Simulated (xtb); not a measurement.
xtb input (GFN-FF):

```bash
xtb mol.xyz --gfnff --opt tight --chrg 0 --uhf 0
```
mol.xyz:
```
2

Cs    -0.00000000    -0.00000000    -1.88345197
Au     0.00000000     0.00000000     1.31126403
```

Output:

```
           -------------------------------------------------
          |                Calculation Setup                |
           -------------------------------------------------

          ==================== Thresholds ====================
          CN  :   150.00000
          rep :   500.00000
          disp:  2500.00000
          HB1 :   250.00000
          HB2 :   450.00000

          Pauling EN used:
          Z :55  EN :  0.79
          Z :79  EN :  2.20
          electric field strengths (au): 0.000

           -------------------------------------------------
          |           Force Field Initialization            |
           -------------------------------------------------

          distances ...
          ----------------------------------------
          generating topology and atomic info file ...
          pair mat ...
          computing topology distances matrix with Floyd-Warshall algo ...
          making topology EEQ charges ...
          #fragments for EEQ constrain: 1
          ----------------------------------------
          generating topology and atomic info file ...
          pair mat ...
          computing topology distances matrix with Floyd-Warshall algo ...
          making topology EEQ charges ...
          #fragments for EEQ constrain: 1
          rings ...
          # BATM   0
          # H in HB   0

  atom   neighbors  erfCN metchar sp-hybrid imet pi  qest     coordinates
    1  Cs      1    0.98   0.01         0    1    0   0.103   -0.000000   -0.000000   -3.559208
    2  Au      1    0.98   0.00         2    2    0  -0.103    0.000000    0.000000    2.477930

          #atoms :   2
          #bonds :   1
          #angl  :   0
          #tors  :   0
          #nmol  :   1
          #optfrag :   1
           -------------------------------------------------
          |                   G F N - F F                   |
          |          A general generic force-field          |
          |                  Version 1.0.3                  |
           -------------------------------------------------
          Number of HB bonds (bound hydrogen)     0
          Number of HB bonds (unbound hydrogen)   0
          Number of XB bonds                      0

 E+G (total)                   0 d,  0 h,  0 min,  0.000 sec
 distance/D3 list               ...        0 min,  0.000 sec (  1.115%)
 non bonded repulsion           ...        0 min,  0.000 sec (  8.633%)
 dCN                            ...        0 min,  0.000 sec (  1.875%)
[...]

........................................................................
.............................. CYCLE    6 ..............................
........................................................................
     iter. time                 ...        0 min,  0.000 sec
 * total energy  :    -0.0339164 Eh     change       -0.9877495E-11 Eh
   gradient norm :     0.0000000 Eh/α   predicted    -0.6583216E-11 ( -33.35%)
   displ. norm   :     0.0000000 α      lambda        0.2402932E-08
   maximum displ.:     0.0000000 α      in ANC's #1, #1, #1, ...

   *** GEOMETRY OPTIMIZATION CONVERGED AFTER 6 ITERATIONS ***

------------------------------------------------------------------------
 total energy gain   :        -0.0000468 Eh       -0.0293 kcal/mol
 total RMSD          :         0.0511228 a0        0.0271 Å
 total power (kW/mol):        -0.0204648 (step) -298.7160 (real)
------------------------------------------------------------------------

 ANCopt (total)                0 d,  0 h,  0 min,  0.000 sec
 optimizer setup                ...        0 min,  0.000 sec ( 11.904%)
 model hessian                  ...        0 min,  0.000 sec (  2.617%)
 ANC generation                 ...        0 min,  0.000 sec ( 14.811%)
 coordinate transformation      ...        0 min,  0.000 sec (  2.905%)
 single point calculation       ...        0 min,  0.000 sec ( 13.335%)
 optimization log               ...        0 min,  0.000 sec ( 11.776%)
 hessian update                 ...        0 min,  0.000 sec (  1.309%)
 rational function              ...        0 min,  0.000 sec ( 16.591%)

================
 final structure:
================
2
 xtb: 6.7.1 (edcfbbe)
Cs           0.00000000000000        0.00000000000000       -1.91050496770933
Au           0.00000000000000        0.00000000000000        1.33831702770933
Note: The following floating-point exceptions are signalling: IEEE_DIVIDE_BY_ZERO IEEE_UNDERFLOW_FLAG IEEE_DENORMAL
normal termination of xtb

 Bond Distances (Angstroems)
 ---------------------------
Cs1-Au2=3.2488       Au2-Cs1=3.2488
 Au Cs Rav=3.2488 sigma=0.0000  Rmin=3.2488  Rmax=3.2488     1

 selected bond angles (degree)
 --------------------

 selected dihedral angles (degree)
 ---------------------------------

           -------------------------------------------------
          |                Final Singlepoint                |
           -------------------------------------------------
         :::::::::::::::::::::::::::::::::::::::::::::::::::::
         ::                     SUMMARY                     ::
         :::::::::::::::::::::::::::::::::::::::::::::::::::::
         :: total energy              -0.033916426490 Eh    ::
         :: gradient norm              0.000000000158 Eh/a0 ::
         ::.................................................::
         :: bond energy               -0.010798867700 Eh    ::
         :: angle energy               0.000000000000 Eh    ::
         :: torsion energy             0.000000000000 Eh    ::
         :: repulsion energy           0.000045319201 Eh    ::
         :: electrostat energy        -0.022803009491 Eh    ::
         :: dispersion energy         -0.000359868500 Eh    ::
         :: HB energy                  0.000000000000 Eh    ::
         :: XB energy                  0.000000000000 Eh    ::
         :: bonded atm energy          0.000000000000 Eh    ::
         :: external energy            0.000000000000 Eh    ::
         :: add. restraining           0.000000000000 Eh    ::
         :: total charge               0.000000000000 e     ::
         :::::::::::::::::::::::::::::::::::::::::::::::::::::

           -------------------------------------------------
          |                Property Printout                |
           -------------------------------------------------

molecular dipole:
                 x           y           z       tot (Debye)
 q only:        0.000       0.000      -0.908       2.307
           -------------------------------------------------
          |                Geometry Summary                 |
           -------------------------------------------------

      molecular mass/u    :      329.8720207
   center of mass at/Å    :        0.0000000       0.0000000       0.0293665
  moments of inertia/u·Å² :        0.0000000E+00   0.8376098E+03   0.8376098E+03
rotational constants/cm⁻¹ :             Infinity   0.2012588E-01   0.2012588E-01

 * 1 selected distances

     #   Z          #   Z                                           value/Å
     0   0          0   0                                         0.0000000 (max)

 * 0 distinct bonds (by element types)

   Z      Z             #   av. dist./Å        max./Å        min./Å

optimized geometry written to: xtbopt.xyz

           -------------------------------------------------
          | TOTAL ENERGY               -0.033916426490 Eh   |
          | GRADIENT NORM               0.000000000158 Eh/α |
           -------------------------------------------------
########################################################################
[WARNING] Runtime exception occurred
-1- gfnff_setup: Could not read topology file.
########################################################################

------------------------------------------------------------------------
------------------------------------------------------------------------
 total:
 SCF:
 ANC optimizer:
```
